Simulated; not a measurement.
Total energies of InEt2(NMe2) (C₆H₁₆InN) from the program at B3LYP-D4/def2-TZVP, gas phase (1 Eh = 27.2114 eV = 2625.5 kJ/mol). The reference geometry is relaxed at PBE0-D4/def2-SVP.

Cartesian coordinates in Å:
```
In -0.444 -0.335 -0.344
C -1.021 -2.186 0.644
C 0.085 -3.238 0.662
H -1.926 -2.577 0.152
H -1.317 -1.916 1.672
H -0.228 -4.153 1.195
H 0.381 -3.548 -0.354
H 0.997 -2.872 1.163
C -0.979 0.678 -2.194
C -1.781 1.958 -1.981
H -1.531 -0.030 -2.831
H -0.032 0.895 -2.717
H -2.008 2.463 -2.936
H -2.747 1.765 -1.487
H -1.242 2.687 -1.354
N 0.951 0.717 0.738
C 1.561 1.930 0.276
C 1.415 0.316 2.034
H 1.359 2.792 0.948
H 1.191 2.206 -0.725
H 2.667 1.847 0.203
H 0.921 -0.612 2.365
H 2.510 0.129 2.056
H 1.218 1.085 2.813
```

| state | geometry | energy (Eh) |
| --- | --- | --- |
| charge 0 singlet | reference | -483.35213 |
| charge 1 doublet | reference | -483.08334 |
| charge -1 doublet | reference | -483.33825 |
| free In atom (doublet) | – | -190.18664 |
| free C atom (triplet) | – | -37.85948 |
| free H atom (doublet) | – | -0.50215 |
| free N atom (quartet) | – | -54.60397 |

In the def2 sets In takes a core potential; there is no spin–orbit coupling. B3LYP takes the VWN-RPA correlation.

Q: Work out the vertical ionisation energy to the doublet.

A: E(charge 1 doublet) − E(charge 0 singlet) = -483.08334 − (-483.35213) = 0.26879 Eh = 7.31 eV. For comparison, −ε of the highest occupied level is 5.38 eV at this level, 1.93 eV less.

Q: Work out the vertical electron affinity, to the doublet.

A: E(charge 0 singlet) − E(charge -1 doublet) = -483.35213 − (-483.33825) = -0.01388 Eh = -0.38 eV; negative, so the extra electron isn't bound. The basis lacks diffuse functions, which makes affinities too small.

Q: Give the fundamental gap IE − EA, the Mulliken electronegativity (IE + EA)/2 and the hardness (IE − EA)/2.

A: From the values in Eh: IE − EA = 0.26879 − (-0.01388) = 0.28267 Eh = 7.69 eV; (IE + EA)/2 = 3.47 eV; (IE − EA)/2 = 3.85 eV. The HOMO–LUMO gap of the same run is 4.41 eV, 3.28 eV smaller than the fundamental gap.

Q: What is the binding energy per atom against free atoms?

A: Atoms: 1 × (-190.18664) + 6 × (-37.85948) + 16 × (-0.50215) + 1 × (-54.60397) = -479.98189 Eh. Binding: -479.98189 − (-483.35213) = 3.37024 Eh = 91.71 eV, or 3.82 eV for each of 24 atoms (no zero-point energy, no counterpoise term).

At B3LYP-D4/def2-TZVP the highest occupied level of the charge -1 doublet lies above zero (up to 1.88 eV). By energy differences it is unbound by 0.38 eV (vertical, against the charge 0 singlet, at B3LYP-D4/def2-TZVP) and held by the finite basis.

Run times: 3 timed runs behind this (B3LYP-D4/def2-TZVP single point; inputs of 24 atoms) took 6.5 to 20 s of wall time each, on 4 threads of Intel Xeon 6975P-C. Launch command: `dft run in.yaml --threads 4 --pin off --events-out ev --progress --plain --max-ram 6963MiB`. The hosts were shared with other jobs. The program was a development build.
